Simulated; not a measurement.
Ag(en)Br2 (C2H8AgBr2N2). Charge 0, multiplicity 2. Geometry PBE-D4/def2-SVP, basis def2-TZVP.

```xyz
15

Ag    1.445    0.842    0.776
N    -0.875    0.912    0.674
C    -1.346    0.101   -0.455
C    -0.534   -1.197   -0.554
N     0.898   -0.896   -0.664
H    -1.222    0.577    1.582
H    -1.119    1.908    0.611
H    -2.430   -0.146   -0.398
H    -1.202    0.694   -1.383
H    -0.685   -1.795    0.370
H    -0.921   -1.811   -1.399
H     1.174   -0.599   -1.609
H     1.517   -1.674   -0.404
Br    3.870    0.208    0.600
Br    1.429    2.875    2.254
```

```tsv
run	HOMO (eV)	LUMO (eV)
A	-4.98	-4.48
B	-5.30	-4.54
C	-4.91	-4.39
D	-7.62	-3.03
E	-6.35	-3.91
```

In the def2 sets Ag takes a core potential; there is no spin–orbit coupling.

HOMO and LUMO are taken over both spins.

Problem. The runs used CAM-B3LYP, PBE, PBE0, r2SCAN, revPBE. Estimate which is which.

Solution. A PBE (0 % exact exchange); B r2SCAN (0 % exact exchange); C revPBE (0 % exact exchange); D CAM-B3LYP (range-separated); E PBE0 (25 % exact exchange). Exact exchange lowers occupied and raises empty levels; among semilocal functionals meta-GGAs tend to open the gap a little, and such runs are hard to tell apart. The gap grows from 0.50 eV (PBE) to 4.58 eV (CAM-B3LYP).

Cost: 5 timed runs behind this (inputs of 15 atoms) needed 9 to 30 s of wall time each (median 14 s), on 6 threads of Intel Xeon at 2.7 GHz. For example: PBE-D4/def2-TZVP single point, 11 s. Launch command: `dft run in.yaml --threads 6 --pin off --events-out ev --progress --plain --max-ram 7833MiB`. The hosts were shared with other jobs. The program was a development build.
